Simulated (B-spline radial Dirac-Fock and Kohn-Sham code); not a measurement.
## X-ray scattering factor of At⁺

System: astatine as At⁺ in the configuration [Xe] 4f14 5d10 6s2 6p4, inside a Watson sphere of charge -1 and radius 3 Å (a model of the Madelung potential; inside it an electron's potential energy is raised by 4.8 eV).

These are calculated numbers from an atomic code on a B-spline grid; the model is relativistic Hartree-Fock (Dirac-Fock) wave functions, averaged over the configuration. f₀ is the Fourier transform of the spherical electron density, S the Waller-Hartree incoherent function, and s = sin θ/λ.

```csv
s (Å⁻¹),f₀,S
0,84.000,0.000
0.09,80.542,3.445
0.11,79.076,4.701
0.13,77.484,5.974
0.15,75.820,7.234
0.18,73.280,9.072
0.21,70.768,10.826
0.24,68.336,12.482
0.29,64.506,15.012
0.34,60.943,17.314
0.4,56.980,19.908
0.47,52.751,22.816
0.55,48.424,26.003
0.65,43.741,29.744
0.77,39.030,33.801
0.9,34.752,37.569
1.06,30.282,41.384
1.25,25.825,45.158
1.48,21.567,49.136
1.74,18.164,53.131
2.05,15.582,57.330
2.41,13.637,61.425
2.84,11.759,65.200
```

f₀ starts at the number of electrons, 84, and has fallen to half at s ≈ 0.69 Å⁻¹. The sum of ⟨r²⟩ over the electrons is 64.42 bohr².
